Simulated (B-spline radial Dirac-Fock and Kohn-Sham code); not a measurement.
ΔSCF core binding energies without Breit or QED terms, calculated with a radial finite-basis atomic code.

A sound run for the free francium atom, configuration 1s2 2s2 2p6 3s2 3p6 3d10 4s2 4p6 4d10 4f14 5s2 5p6 5d10 6s2 6p6 7s1: The ground state converged in 11 iterations, with total energy -24307.94850 Ha, virial ratio 1.84039 and highest orbital energy -3.61 eV. ΔSCF binding energies: K (1s) 101736.2 eV, L3 (2p3/2) 15079.6 eV, M5 (3d5/2) 3007.3 eV.

A second run, with one unsound setting: The ground state had not converged after 3 iterations, with total energy -24307.94033 Ha, virial ratio 1.84082 and highest orbital energy -3.61 eV. ΔSCF binding energies: K (1s) 101736.7 eV, L3 (2p3/2) 15080.1 eV, M5 (3d5/2) 3007.7 eV (not all states converged, so these are not final).

```
iter   energy (Ha)        error
   1   -24306.76161637  2.77e+00
   2   -24307.75994729  1.64e-01
   3   -24307.94032508  4.65e-02
```

**Question.** Which fault fits the second run best?
A. spline order too low
B. functional not served
C. speed of light below Z
D. too few iterations

**Answer.** D. The input had maxit = 3: maxit ends the run before self-consistency.
